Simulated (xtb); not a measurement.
C₄H₁₂N₂Sb (SMILES C[N](C)[Sb][N](C)C), doublet, geometry from GFN2-xTB (the spin is typed, not shown lowest). Base run: GFN2-xTB (xtb).

Here is a job for xtb.
```
$ xtb mol.xyz --gfn 2 --uhf 1 --json

# file mol.xyz
19

Sb     0.23764680    -0.09261147     0.77843802
N     -0.52305611     1.56822298    -0.16899013
C     -0.73621053     1.60312201    -1.58608888
C     -0.18680246     2.84829050     0.38618458
H     -1.57698239     2.26545250    -1.81429636
H      0.14248226     1.97216852    -2.13270682
H     -0.97408735     0.59766838    -1.92268459
H      0.72834947     3.26937282    -0.05140883
H     -1.00165608     3.55544295     0.20457249
H     -0.04366713     2.75342243     1.46142684
N     -0.20021421    -1.32754175    -0.84810534
C     -0.78307819    -2.59928286    -0.49728625
C      0.87981648    -1.50517900    -1.79027345
H     -1.21864367    -3.05064239    -1.39312358
H     -0.05339321    -3.31042188    -0.08556942
H     -1.57529242    -2.44540605     0.23285111
H      1.65872818    -2.18868820    -1.42397002
H      0.48088329    -1.92113436    -2.72027085
H      1.33383221    -0.54052244    -2.01070625
```

The base run was repeated with changes; each row names its change, and settings that it needs were set with it.

```json
[
 {"change": "base", "ΔE vs base (mEh)": "0.000", "dipole (D)": "1.14", "G_solv (kcal/mol)": "-", "SCF cycles": "15"},
 {"change": "alpb = hexane", "ΔE vs base (mEh)": "-11.491", "dipole (D)": "1.24", "G_solv (kcal/mol)": "-7.36", "SCF cycles": "14"},
 {"change": "file = coord", "ΔE vs base (mEh)": "0.000", "dipole (D)": "1.14", "G_solv (kcal/mol)": "-", "SCF cycles": "15"},
 {"change": "alpb = acetonitrile", "ΔE vs base (mEh)": "-9.572", "dipole (D)": "1.19", "G_solv (kcal/mol)": "-6.05", "SCF cycles": "14"},
 {"change": "acc = 0.0001", "ΔE vs base (mEh)": "0.000", "dipole (D)": "1.14", "G_solv (kcal/mol)": "-", "SCF cycles": "23"},
 {"change": "alpb = ch2cl2", "ΔE vs base (mEh)": "-13.026", "dipole (D)": "1.22", "G_solv (kcal/mol)": "-8.22", "SCF cycles": "14"},
 {"change": "gbsa = water", "ΔE vs base (mEh)": "-2.271", "dipole (D)": "1.20", "G_solv (kcal/mol)": "-1.49", "SCF cycles": "14"},
 {"change": "alpb = acetone", "ΔE vs base (mEh)": "-11.069", "dipole (D)": "1.17", "G_solv (kcal/mol)": "-6.96", "SCF cycles": "14"}
]
```

ALPB and GBSA are two models with their own fitted parameters for each solvent, which aren't always the measured dielectric constant.
